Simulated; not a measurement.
Consider the ligand exchange at a Zn–O bond: `C#C[O][Zn][CH3]` + NH₃ → `[CH3][Zn][NH2]` + `C#CO`.

Program: an electronic-structure code. Geometries: PBE0-D4/def2-TZVP. ΔE: electronic, gas phase. CCSD(T)/CBS adds triple-zeta CCSD(T) − MP2 to the extrapolated MP2 energy (def2 sets, frozen cores). This one scheme is used for every species. Functionals use def2-TZVPP. Scalar relativity is left out up to krypton. One conformer a species, not always the lowest.

```csv
species,r2SCANh energy (Eh)
`C#C[O][Zn][CH3]`,-1971.20958
NH₃,-56.54562
`[CH3][Zn][NH2]`,-1875.21716
`C#CO`,-152.51086
```

Question: Work out ΔE.

Answer: ΔE = (-1875.21716) + (-152.51086) − (-1971.20958) − (-56.54562) = 0.02718 Eh = +17.1 kcal/mol. CCSD(T)/CBS gives +16.5 kcal/mol.

Largest T1 diagnostic among the species: 0.016.

In def2-TZVPP, CCSD(T) changes the Hartree–Fock value by −3.5 kcal/mol (the triples alone add −0.2 kcal/mol) and MP2 changes it by −4.0 kcal/mol. From PBE to PBE0 (25 % exact exchange), in def2-TZVPP and without D4, ΔE moves by +0.8 kcal/mol.

Wall times of runs on species here: PBE0-D4/def2-TZVP vibrational analysis (4 runs), 7.5 to 68 s each. They ran on 2 to 4 threads of AMD EPYC 7R13 or Arm Neoverse V2, plus one NVIDIA H100 GPU for one of the runs. Shared hosts and GPUs; development build.
